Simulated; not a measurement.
## Nudged elastic band run: C$_{2}$H$_{6}$BNa

Input file:

```yaml
crystal:
  periodic: [false, false, false]
  atoms:
    - { symbol: C, position_ang: [-0.367287, 1.207123, -0.544712] }
    - { symbol: B, position_ang: [-0.326495, -0.344629, -0.267125] }
    - { symbol: C, position_ang: [0.846252, -0.871252, 0.64643] }
    - { symbol: Na, position_ang: [-2.229124, -1.890612, -1.031183] }
    - { symbol: H, position_ang: [0.620104, 1.712727, -0.50878] }
    - { symbol: H, position_ang: [-0.955299, 1.607012, 0.31065] }
    - { symbol: H, position_ang: [-0.910369, 1.534632, -1.444506] }
    - { symbol: H, position_ang: [1.106219, -1.936962, 0.557016] }
    - { symbol: H, position_ang: [0.442416, -0.754541, 1.67623] }
    - { symbol: H, position_ang: [1.773583, -0.263507, 0.60597] }
basis:
  gaussian: { orbitals: def2-SVP }
hamiltonian:
  xc: r2scan
  dispersion: d4
neb:
  order_check: false
  images: 5
  f_tol: 0.05
  max_iterations: 60
  final_atoms:
    - { symbol: C, position_ang: [-0.31889094, 1.35742123, -0.27791535] }
    - { symbol: B, position_ang: [-0.23009587, -0.10138708, 0.35296686] }
    - { symbol: C, position_ang: [0.91511961, -1.02880639, 0.26339904] }
    - { symbol: Na, position_ang: [-0.92198576, -2.26185496, -0.68813802] }
    - { symbol: H, position_ang: [0.58807679, 1.63555056, -0.84102922] }
    - { symbol: H, position_ang: [-0.44792293, 2.10735712, 0.52507523] }
    - { symbol: H, position_ang: [-1.18880403, 1.5001353, -0.94571105] }
    - { symbol: H, position_ang: [0.99775976, -1.94116739, 0.88467573] }
    - { symbol: H, position_ang: [-1.268532, -0.51630094, 0.92161046] }
    - { symbol: H, position_ang: [1.87527538, -0.75095644, -0.19494367] }
  initial_path:
    images:
      - { positions_ang: [[-0.367287, 1.207123, -0.544712], [-0.326495, -0.344629, -0.267125], [0.846252, -0.871252, 0.64643], [-2.229124, -1.890612, -1.031183], [0.620104, 1.712727, -0.50878], [-0.955299, 1.607012, 0.31065], [-0.910369, 1.534632, -1.444506], [1.106219, -1.936962, 0.557016], [0.442416, -0.754541, 1.67623], [1.773583, -0.263507, 0.60597]] }
      - { positions_ang: [[-0.36801277, 1.2053482, -0.50933404], [-0.31806681, -0.35439058, -0.24125768], [0.88370127, -0.81546399, 0.67554865], [-2.08654246, -1.90206202, -1.03355125], [0.59976573, 1.65812846, -0.63918164], [-0.78445202, 1.64722049, 0.37950769], [-1.00290224, 1.5452078, -1.31736397], [1.11167642, -1.87605329, 0.69806253], [0.15738036, -0.81816766, 1.49696104], [1.80745251, -0.28977641, 0.49059867]] }
      - { positions_ang: [[-0.36873854, 1.20357339, -0.47395609], [-0.30963862, -0.36415216, -0.21539036], [0.92115054, -0.75967599, 0.70466731], [-1.94396092, -1.91351205, -1.03591949], [0.57942746, 1.60352992, -0.76958328], [-0.61360503, 1.68742898, 0.44836538], [-1.09543548, 1.5557836, -1.19022195], [1.11713385, -1.81514458, 0.83910906], [-0.12765527, -0.88179432, 1.31769209], [1.84132201, -0.31604581, 0.37522734]] }
      - { positions_ang: [[-0.36946431, 1.20179859, -0.43857813], [-0.30121043, -0.37391374, -0.18952303], [0.95859982, -0.70388798, 0.73378596], [-1.80137938, -1.92496207, -1.03828774], [0.55908919, 1.54893139, -0.89998492], [-0.44275805, 1.72763748, 0.51722306], [-1.18796871, 1.5663594, -1.06307992], [1.12259127, -1.75423587, 0.98015559], [-0.41269091, -0.94542098, 1.13842313], [1.87519152, -0.34231522, 0.25985601]] }
      - { positions_ang: [[-0.35260652, 1.2536728, -0.38502387], [-0.27750557, -0.28307152, -0.00869307], [0.94410642, -0.81219412, 0.57699032], [-1.50824818, -2.0372597, -0.92157116], [0.56875172, 1.57780444, -0.88033302], [-0.44447968, 1.85421069, 0.51984045], [-1.18824715, 1.5442847, -1.02395696], [1.08098077, -1.81654637, 0.94832897], [-0.69797127, -0.80238097, 1.06615224], [1.87521947, -0.47852896, 0.10825611]] }
      - { positions_ang: [[-0.33574873, 1.30554701, -0.33146961], [-0.25380072, -0.1922293, 0.17213689], [0.92961301, -0.92050026, 0.42019468], [-1.21511697, -2.14955733, -0.80485459], [0.57841425, 1.6066775, -0.86068112], [-0.44620131, 1.98078391, 0.52245784], [-1.18852559, 1.52221, -0.98483401], [1.03937026, -1.87885688, 0.91650235], [-0.98325164, -0.65934095, 0.99388135], [1.87524743, -0.6147427, -0.04334378]] }
      - { positions_ang: [[-0.31889094, 1.35742123, -0.27791535], [-0.23009587, -0.10138708, 0.35296686], [0.91511961, -1.02880639, 0.26339904], [-0.92198576, -2.26185496, -0.68813802], [0.58807679, 1.63555056, -0.84102922], [-0.44792293, 2.10735712, 0.52507523], [-1.18880403, 1.5001353, -0.94571105], [0.99775976, -1.94116739, 0.88467573], [-1.268532, -0.51630094, 0.92161046], [1.87527538, -0.75095644, -0.19494367]] }
```

Run as:

```bash
$ dft run input.yaml --threads 2 --pin off --max-ram 3072MiB --backend cpu --events-out ev --progress --plain --runs-dir out
```

Output, in part (warnings, iteration lines, the closing report on the highest movable image, with atoms numbered from 0):

```
NEB end point (image 0): max|allowed force component| = 1.552e-2 eV/Å (the criterion of neb.relax_end_points is 1.000e-2)
NEB end point (image 6): max|allowed force component| = 7.522e-3 eV/Å (the criterion of neb.relax_end_points is 1.000e-2)
NEB iter   1: max|band force component| = 3.579e0 eV/Å  barrier→ = 2.3473 eV  barrier← = 3.7028 eV  Δτ_max = 0.2000 Å  (201 SCF iters)
NEB iter   2: max|band force component| = 2.951e0 eV/Å  barrier→ = 1.3412 eV  barrier← = 2.6967 eV  Δτ_max = 0.2000 Å  (167 SCF iters)
NEB iter   3: max|band force component| = 8.193e-1 eV/Å  barrier→ = 0.9359 eV  barrier← = 2.2914 eV  Δτ_max = 0.1235 Å  (151 SCF iters)
NEB iter   4: max|band force component| = 6.348e-1 eV/Å  barrier→ = 0.8543 eV  barrier← = 2.2097 eV  Δτ_max = 0.1067 Å  (152 SCF iters)
NEB iter   5: max|band force component| = 9.070e-1 eV/Å  barrier→ = 0.7583 eV  barrier← = 2.1138 eV  CI = image 3  Δτ_max = 0.1381 Å  (152 SCF iters)
NEB iter   6: max|band force component| = 6.700e-1 eV/Å  barrier→ = 0.9184 eV  barrier← = 2.2739 eV  CI = image 3  Δτ_max = 0.1059 Å  (159 SCF iters)
NEB iter   7: max|band force component| = 2.584e-1 eV/Å  barrier→ = 0.8921 eV  barrier← = 2.2476 eV  CI = image 3  Δτ_max = 0.0573 Å  (155 SCF iters)
NEB iter   8: max|band force component| = 6.916e-2 eV/Å  barrier→ = 0.8855 eV  barrier← = 2.2410 eV  CI = image 3  Δτ_max = 0.1023 Å  (155 SCF iters)
NEB iter   9: max|band force component| = 1.085e-1 eV/Å  barrier→ = 0.8825 eV  barrier← = 2.2380 eV  CI = image 3  Δτ_max = 0.0511 Å  (152 SCF iters)
NEB iter  10: max|band force component| = 8.831e-2 eV/Å  barrier→ = 0.8811 eV  barrier← = 2.2366 eV  CI = image 3  Δτ_max = 0.0510 Å  (154 SCF iters)
NEB iter  11: max|band force component| = 6.145e-2 eV/Å  barrier→ = 0.8790 eV  barrier← = 2.2345 eV  CI = image 3  Δτ_max = 0.0512 Å  (154 SCF iters)
NEB iter  12: max|band force component| = 4.606e-2 eV/Å  barrier→ = 0.8768 eV  barrier← = 2.2323 eV  CI = image 3  Δτ_max = 0.0510 Å  (151 SCF iters)
NEB iter  13: max|band force component| = 1.310e-1 eV/Å  barrier→ = 0.8747 eV  barrier← = 2.2302 eV  CI = image 3  Δτ_max = 0.0512 Å  (31 SCF iters)
NEB iter  14: max|band force component| = 1.613e-1 eV/Å  barrier→ = 0.8729 eV  barrier← = 2.2284 eV  CI = image 3  Δτ_max = 0.1019 Å  (151 SCF iters)
NEB iter  15: max|band force component| = 2.183e-1 eV/Å  barrier→ = 0.8702 eV  barrier← = 2.2257 eV  CI = image 3  Δτ_max = 0.0511 Å  (150 SCF iters)
NEB iter  16: max|band force component| = 2.368e-1 eV/Å  barrier→ = 0.8689 eV  barrier← = 2.2244 eV  CI = image 3  Δτ_max = 0.0510 Å  (153 SCF iters)
NEB iter  17: max|band force component| = 2.521e-1 eV/Å  barrier→ = 0.8680 eV  barrier← = 2.2235 eV  CI = image 3  Δτ_max = 0.0509 Å  (152 SCF iters)
NEB iter  18: max|band force component| = 2.147e-1 eV/Å  barrier→ = 0.8675 eV  barrier← = 2.2229 eV  CI = image 3  Δτ_max = 0.0887 Å  (152 SCF iters)
NEB iter  19: max|band force component| = 4.758e-2 eV/Å  barrier→ = 0.8673 eV  barrier← = 2.2227 eV  CI = image 3  Δτ_max = 0.0000 Å  (303 SCF iters)
Total energy: -7255.74204509 eV, -266.6436020386 hartree
Atom 0 at    -0.370225     1.242698    -0.433384 Å, force    -0.000540    -0.007833     0.009178 eV/Å
Atom 1 at    -0.212883    -0.315076    -0.135860 Å, force    -0.002701     0.001965    -0.001610 eV/Å
Atom 2 at     1.058348    -0.893306     0.369174 Å, force     0.003835     0.000188    -0.008487 eV/Å
Atom 3 at    -2.145168    -1.895375    -0.541922 Å, force    -0.000192     0.000262     0.000311 eV/Å
Atom 4 at     0.597447     1.782209    -0.385866 Å, force    -0.000762     0.002813    -0.000047 eV/Å
Atom 5 at    -1.060135     1.725781     0.281167 Å, force     0.000236     0.003605    -0.002918 eV/Å
Atom 6 at    -0.796204     1.438105    -1.432263 Å, force     0.001910    -0.000840    -0.002174 eV/Å
Atom 7 at     1.199689    -1.945104     0.649485 Å, force    -0.003129     0.001030     0.003259 eV/Å
Atom 8 at    -0.239278    -0.860136     1.079967 Å, force     0.002482    -0.001649     0.000511 eV/Å
Atom 9 at     1.968408    -0.279806     0.549493 Å, force    -0.001138     0.000459     0.001977 eV/Å
Dipole moment:    -0.813873    -0.701332    -0.130585 e Å
```

It converged. The band force fell under the threshold earlier too, but the program's further tests of the path sent the band on. Neighbouring images differ by up to 1.5 eV, so the band resolves the path poorly. A vibrational analysis at the climbing image gives one clearly imaginary mode, 1196i cm⁻¹: a first-order saddle point. The orbitals stay closed-shell, which can raise the energy where a bond breaks towards radicals; this wasn't checked here.

Final band (atoms are numbered from 1 in the order of the input):

```csv
image,path coordinate (Å),energy (eV),C3–H9 (Å),B2–H9 (Å),C3–Na4 (Å)
0,0.00,0.00,1.11,2.13,3.65
1,0.45,0.05,1.12,1.97,3.53
2,0.90,0.36,1.17,1.60,3.47
3,1.34,0.87,1.48,1.33,3.48
4,2.31,-0.60,2.16,1.25,3.29
5,3.28,-1.24,2.32,1.26,2.61
6,4.25,-1.36,2.34,1.25,2.41
```

The run took 4.3 min on 2 threads of Arm Neoverse V2, with other jobs on the host, peak memory 0.15 GiB.
